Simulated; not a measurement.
Reactions of AlBrClHO, SMILES `[OH][Al]([Cl])[Br]`.

Gas-phase electronic energies from the program, PBE0-D4/def2-TZVP geometries. CCSD(T)/CBS adds triple-zeta CCSD(T) − MP2 to the extrapolated MP2 energy (def2 sets, frozen cores). This one scheme is used for every species, atoms too. DFT in def2-TZVPP. B3LYP here is the variant with VWN-RPA as its local correlation; programs differ in this. Open shells (•) are unrestricted, without spin–orbit coupling. Spin–orbit coupling would lower the free atoms: a little for Cl. For Br, Ga, Ge outer-core shells are correlated without core-valence functions, so the limit isn't a true one: a few kJ/mol of doubt a bond, and 10 to 20 or more in all where bonds break to atoms. Scalar relativity is left out up to krypton. One conformer a species, not always the lowest.

```json
{"reaction": "`[OH][Al]([Cl])[Br]` + H–F → `[OH][Al]([F])[Br]` + HCl", "B3LYP-D4 (eV)": "-0.24", "CCSD(T)/CBS(def2) (eV)": "-0.19"}
{"reaction": "`[OH][Al]([Cl])[Br]` + NH₃ → `[NH2][Al]([Cl])[Br]` + H₂O", "B3LYP-D4 (eV)": "0.41", "CCSD(T)/CBS(def2) (eV)": "0.38"}
{"reaction": "`[OH][Al]([Cl])[Br]` + `C[O][GaH][CH3]` → `C[O][Al]([OH])[Br]` + `[CH3][GaH][Cl]`", "B3LYP-D4 (eV)": "-0.46", "CCSD(T)/CBS(def2) (eV)": "-0.41"}
{"reaction": "`[OH][Al]([Cl])[Br]` + `C=C([BH][AlH2])OC` → `[AlH2][BH][Al]([Cl])[Br]` + `C=C(O)OC`", "B3LYP-D4 (eV)": "1.90", "CCSD(T)/CBS(def2) (eV)": "1.94"}
{"reaction": "`[OH][Al]([Cl])[Br]` + `OC(O)Cl` → `[Cl][Al]([Cl])[Br]` + `OC(O)O`", "B3LYP-D4 (eV)": "-0.38", "CCSD(T)/CBS(def2) (eV)": "-0.41"}
{"reaction": "`[OH][Al]([Cl])[Br]` + `C[CH2][Zn][Cl]` → `C[CH2][Al]([OH])[Cl]` + `[Cl][Zn][Br]`", "B3LYP-D4 (eV)": "-0.01", "CCSD(T)/CBS(def2) (eV)": "-0.05"}
{"reaction": "`[OH][Al]([Cl])[Br]` + `CO[SiH](N)F` → `C[O][Al]([OH])[Cl]` + `N[SiH](F)Br`", "B3LYP-D4 (eV)": "0.41", "CCSD(T)/CBS(def2) (eV)": "0.45"}
{"reaction": "`[OH][Al]([Cl])[Br]` + `CCC=S` → `C[CH2][Al]([Cl])[Br]` + `OC=S`", "B3LYP-D4 (eV)": "1.38", "CCSD(T)/CBS(def2) (eV)": "1.53"}
{"reaction": "`[OH][Al]([Cl])[Br]` + `[Br][Ge][Br]` → `[Cl][Al]([Br])[Br]` + `[OH][Ge][Br]`", "B3LYP-D4 (eV)": "0.23", "CCSD(T)/CBS(def2) (eV)": "0.13"}
{"reaction": "`[OH][Al]([Cl])[Br]` → `[OH][Al][Br]`• + Cl•", "B3LYP-D4 (eV)": "4.92", "CCSD(T)/CBS(def2) (eV)": "5.19"}
```

Largest T1 diagnostic: 0.018, for `OC=S`.

Wall-clock times of runs on species here (2 to 14 atoms): PBE0-D4/def2-TZVPP single point (29 runs), 0.15 to 8 s each on 2 to 4 threads; B3LYP-D4/def2-TZVPP single point (29 runs), 0.25 to 12 s each on 2 to 4 threads; PBE0-D4/def2-TZVP relaxation (29 runs), 0.65 to 84 s each on 2 to 4 threads; CCSD(T)/def2-TZVPP single point (27 runs), 0.25 s to 21 min each on 2 to 4 threads, plus one NVIDIA H100 GPU for 3 of the runs; PBE0-D4/def2-TZVP vibrational analysis (27 runs), 0.8 s to 5.9 min each on 2 to 4 threads. They ran on various AMD EPYC, Arm Neoverse and Intel Xeon processors (where recorded). Some hosts and some GPUs were shared with other jobs. The program was a development build.
